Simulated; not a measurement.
Program: an electronic-structure code. Geometries: PBE0-D4/def2-TZVP. ΔE: electronic, gas phase. CCSD(T)/CBS is the MP2 limit (def2-TZVPP, def2-QZVPP) plus CCSD(T) − MP2 in def2-TZVPP, frozen cores. This one scheme is used for every species. Functionals use def2-TZVPP. Each species was taken in one conformer, which may not be the lowest.

Consider the ligand exchange at the Al–N bond: `[NH2][Al]([OH])[F]` + CH₃NH₂ → `C[NH][Al]([OH])[F]` + NH₃.

`[NH2][Al]([OH])[F]`:

Z-matrix (Å, degrees):
```
N
Al 1 1.755
H 1 1.006 2 123.7
H 1 1.006 2 125.7 3 -180.0
O 2 1.685 1 124.9 3 180.0
F 2 1.644 1 118.1 3 -0.0
H 5 0.954 2 124.9 1 -0.1
```

CH₃NH₂:

Z-matrix (Å, degrees):
```
C
N 1 1.453
H 1 1.092 2 109.4
H 1 1.100 2 115.4 3 -121.6
H 1 1.092 2 109.4 3 116.8
H 2 1.012 1 110.6 3 62.6
H 2 1.012 1 110.6 3 -179.3
```

`C[NH][Al]([OH])[F]`:

Cartesian coordinates in Å:
```
C -1.488 0.367 -0.180
N -0.268 0.555 0.580
Al 1.289 -0.199 0.305
O 1.469 -1.283 -0.975
F 2.553 0.163 1.301
H -1.314 -0.340 -0.993
H -2.301 -0.038 0.435
H -1.843 1.301 -0.631
H -0.383 1.203 1.343
H 2.287 -1.730 -1.184
```

NH₃:

```xyz
4

N     0.276   -0.026    0.050
H    -0.207    0.413    0.824
H     0.094    0.537   -0.771
H    -0.163   -0.925   -0.103
```

| level | ΔE (kcal/mol) | difference from CCSD(T)/CBS |
| --- | --- | --- |
| PBE-D4 | -1.0 | -0.4 |
| PBE0-D4 | -0.7 | -0.1 |
| ωB97M-V | -0.6 | 0.0 |
| B2PLYP | -0.4 | 0.2 |
| PBE0 | -0.3 | 0.3 |
| MP2/def2-TZVPP | -1.0 | -0.4 |
| MP2/def2-QZVPP | -0.8 | -0.2 |
| HF/CBS(def2) | 0.8 | 1.4 |
| MP2/CBS(def2) | -0.8 | -0.2 |
| CCSD/CBS(def2) | -0.4 | 0.2 |
| CCSD(T)/CBS | -0.6 | 0 |

Largest T1 diagnostic among the species: 0.012.

The D4 term adds −0.8 kcal/mol with B3LYP and −0.5 kcal/mol with PBE0; it sums over pairs of atoms, weighted by their polarisabilities, and B3LYP, whose exchange is more repulsive, gets the larger term. In def2-TZVPP, CCSD(T) changes the Hartree–Fock value by −1.5 kcal/mol (the triples alone add −0.3 kcal/mol) and MP2 changes it by −1.7 kcal/mol.

B3LYP here is the variant with VWN-RPA as its local correlation; programs differ in this.

CCSD(T)/CBS has its own doubt, a few kJ/mol and more with outer-core shells, so smaller differences from it don't rank the levels.

Wall times of runs on species here (4 to 10 atoms): PBE-D4/def2-TZVPP single point (4 runs), 1.1 to 3 s each on 2 to 4 threads; B97M-V/def2-TZVPP single point (3 runs), 1.2 to 3.9 s each on 2 threads; wB97M-V/def2-TZVPP single point (4 runs), 1.9 to 11 s each on 2 to 4 threads; PBE0-D4/def2-TZVP relaxation (4 runs), 2.4 to 31 s each on 2 to 4 threads; CCSD(T)/def2-QZVPP single point, 10 s on 2 threads; PBE0-D4/def2-TZVP vibrational analysis (3 runs), 7.5 s to 2.7 min each on 2 threads. They ran on AMD EPYC 7R13 or Intel Xeon Platinum 8259CL (where recorded). Some hosts were shared, and the program was a development build.
